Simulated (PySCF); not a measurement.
Compound: 1-ethyl-1,4-cyclohexadiene, C8H12.
Cartesian coordinates in Å at the PBE0-D3(BJ)/def2-SVP level; atoms count from 1:
```xyz
20
C8H12 angstrom
C      2.6394   -0.5639    0.4730
C      1.7615    0.1650   -0.5408
C      0.2931    0.1418   -0.2167
C     -0.3866    1.2643    0.0537
C     -1.8468    1.3182    0.3749
C     -2.5095   -0.0214    0.3270
C     -1.8505   -1.1505    0.0578
C     -0.3816   -1.2032   -0.2202
H      2.3970   -1.6359    0.5352
H      3.7031   -0.4856    0.2010
H      2.5149   -0.1351    1.4797
H      1.9133   -0.2879   -1.5386
H      2.0908    1.2130   -0.6247
H      0.1504    2.2197    0.0374
H     -1.9965    1.7745    1.3737
H     -2.3587    2.0154   -0.3169
H     -3.5857   -0.0579    0.5250
H     -2.3946   -2.1006    0.0380
H      0.1076   -1.8704    0.5157
H     -0.1992   -1.6996   -1.1943
```

Computed with TDDFT wB97X-D/def2-SVPD, vertical, gas phase, core orbitals frozen in the response in PySCF.

Each state is given a Gaussian of 0.25 eV full width at half maximum, with ε(max) = 2.175×10⁸ f / Δν̃ (Δν̃ the width in cm⁻¹). The width is an assumption, not a result. The curve ends short of the highest state used, and states not computed would add to its high-energy end.

(E (eV), ε (L mol⁻¹ cm⁻¹)): (5.66, 1), (5.74, 12), (5.82, 73), (5.89, 230), (5.97, 500), (6.05, 614), (6.13, 427), (6.20, 196), (6.28, 54), (6.36, 69), (6.43, 262), (6.51, 789), (6.59, 1421), (6.66, 1816), (6.74, 2658), (6.82, 4328), (6.89, 5132), (6.97, 4081), (7.05, 2400), (7.12, 1549), (7.20, 1297), (7.28, 2947), (7.36, 9444), (7.43, 19514)

Question: Locate the maxima and give the states behind the curve.

Answer: 205 nm (6.04 eV), ε about 620, made up of S1 (100%); 180 nm (6.89 eV), ε about 5100, made up of S3 (97%) (ε in L mol⁻¹ cm⁻¹; maxima over ε = 5, shares over 10%). At its high-energy end, 7.43 eV, the curve is still rising (ε about 20000, from S5 and S6). The states used: S1 6.04 eV (f 0.0057); S2 6.62 eV (f 0.013); S3 6.89 eV (f 0.046); S4 7.12 eV (f 0.0097); S5 7.46 eV (f 0.065); S6 7.54 eV (f 0.203); S7 7.75 eV (f 0.377); S8 7.76 eV (f 0.0054); S9 7.84 eV (f 0.090); S10 8.03 eV (f 0.054).

Question: On this curve, what absorbance would a 10⁻⁴ mol/L sample give at 193 nm over a 1 cm path?

Answer: 193 nm is 6.424 eV, where ε is about 240 L mol⁻¹ cm⁻¹, so A = ε c l ≈ 0.024 (Beer–Lambert, with the gas-phase spectrum and the assumed width).

Question: What would ε be at 6.89 eV, the highest of these maxima, with half the width (0.125 eV)?

Answer: About 9930 L mol⁻¹ cm⁻¹ against 5130, a factor of about 1.9; a lone state at its own centre would give exactly 2.

Question: Coming from long wavelengths, where does ε first pass 100 L mol⁻¹ cm⁻¹?

Answer: At about 212 nm (5.84 eV), 0.20 eV below S1.

The vertical ionisation energy (ΔSCF) is 8.42 eV, 0.38 eV above S10.

Hardware: one thread, Arm Neoverse N1 (shared host). Cost: 5.7 min wall.

One conformer stands for the species.
